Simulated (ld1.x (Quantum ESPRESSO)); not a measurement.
**Building the PAW potential for nobelium (No) (PBE, scalar-relativistic).**

```
Element                 : nobelium (No)
Generator               : ld1.x (Quantum ESPRESSO) 7.5
Type                    : PAW
Functional              : PBE
Relativity              : scalar-relativistic
Frozen core             : [Xe] 4f14 5d10 6s2
Valence charge          : 22
Reference configuration : 5f13 6p6 6d1 7s2 7p0
Partial waves           : 7s (bound): rcut 2.65, rcutus 2.90 bohr; 7s channel at 0.05 Ry: rcut 2.65, rcutus 2.90 bohr; 6p (bound): rcut 2.00, rcutus 2.30 bohr; 7p (bound, empty): rcut 2.00, rcutus 2.30 bohr; 6d (bound): rcut 2.25, rcutus 3.05 bohr; 6d channel at 2.45 Ry: rcut 2.25, rcutus 3.05 bohr; 5f (bound): rcut 0.90, rcutus 1.00 bohr; 5f channel at 0.9 Ry: rcut 0.90, rcutus 1.00 bohr
Local potential         : all-electron potential smoothed inside 2.85 bohr (lloc = -1)
Core correction         : a·sin(br)/r model core inside 1.05 bohr
Augmentation charge     : GAUSS, radius 0.80 bohr
```

Poles of the logarithmic derivatives, all-electron (AE) and pseudo (PS). s: poles at 0.9 (AE) and 0.9, 1.5 (PS) Ry. p: poles at -2.1, 2.5 (AE) and -2.1, 2.4 (PS) Ry. d: poles at 0.5, 4.8 (AE) and 0.5 (PS) Ry. f: poles at -0.8, 3.0 (AE) and -0.8, 3.0 (PS) Ry. Test radius 3.30 bohr.

- Cutoffs needed: 230 Ry and over 300 Ry (the cutoffs (Ry, on a coarse ladder) from which the occupation-weighted sum of valence levels, in a spherical-Bessel basis at the reference potential, stays within 10 and 1 mRy of its value at 400 Ry)
- Ghost test: no extra level below or beside the all-electron valence levels (s, p, d, f tested) (spherical-Bessel basis up to 400 Ry, 20 bohr box)
- Configuration tests: test run stopped at test 1 of 7 (negative rho)
- Lowest eigenvalue of the overlap operator: 0.12 (p channel)

Timing: the calculation behind this took 1.4 s on one thread (processor not recorded).
